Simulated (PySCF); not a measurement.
C₅H₇BF₂S.
Cartesian coordinates in Å at the PBE0-D3(BJ)/def2-SVP level; atoms count from 1:
```xyz
16
C5H7BF2S angstrom
F      3.417   -0.351    1.166
B      2.493   -0.354    0.225
F      2.891   -0.702   -0.987
C      0.998    0.007    0.495
C      0.051   -1.190    0.259
C     -1.322   -0.536    0.110
C     -1.059    0.810   -0.518
S     -2.169    1.813   -1.139
C      0.429    1.065   -0.465
H      0.879    0.357    1.534
H      0.092   -1.933    1.068
H      0.326   -1.705   -0.676
H     -1.771   -0.350    1.102
H     -2.061   -1.115   -0.462
H      0.654    2.108   -0.198
H      0.821    0.912   -1.488
```

Level of theory: TDDFT PBE0/def2-SVPD, vertical, gas phase, core orbitals frozen in the response (PySCF).

Ground-to-excited transition dipoles (e·a0, same axes as the geometry; the sign carries no meaning), for the states with f of 0.002 or more among the lowest 6:

| state | E (eV) | μx | μy | μz |
| --- | --- | --- | --- | --- |
| S2 | 5.370 | 0.058 | 0.254 | -0.129 |
| S3 | 5.593 | 1.052 | -0.789 | 0.504 |
| S4 | 5.710 | -0.322 | -0.209 | 0.052 |
| S5 | 6.338 | 0.159 | 0.423 | -0.191 |
| S6 | 6.375 | -0.040 | -0.255 | 0.028 |

(1) What oscillator strength does each state have?

(2) Which bond between heavy atoms lies closest to the direction of the S3 transition dipole?

(3) What angle do the transition dipoles of S2 and S6 make?

(4) What peak molar absorption coefficient would the strongest computed level give as a lone Gaussian band 0.5 eV wide at half height?

## Answers

(1) f = (2/3) ΔE |μ|² with ΔE in hartree (27.2114 eV).

| state | \|μ\|² (au) | \|μ\| (D) | f |
| --- | --- | --- | --- |
| S2 | 0.084 | 0.74 | 0.011 |
| S3 | 1.983 | 3.58 | 0.272 |
| S4 | 0.150 | 0.98 | 0.021 |
| S5 | 0.241 | 1.25 | 0.037 |
| S6 | 0.068 | 0.66 | 0.011 |

(2) C7–S8, at 5° from it; next C5–C6 at 19°.

(3) |cos θ| = |μa·μb| / (|μa| |μb|) = 0.94, so θ ≈ 20° (taken between 0 and 90°, since the signs are arbitrary).

(4) ε(max) = 2.175×10⁸ f / FWHM, with the width in cm⁻¹. S3: 2.175×10⁸ × 0.2717 / 4033 ≈ 15000 L mol⁻¹ cm⁻¹.

One conformer stands for the species.

The TDDFT PBE0/def2-SVPD run behind this (16 atoms in its input) took 70 s of wall time on one thread (processor not recorded).
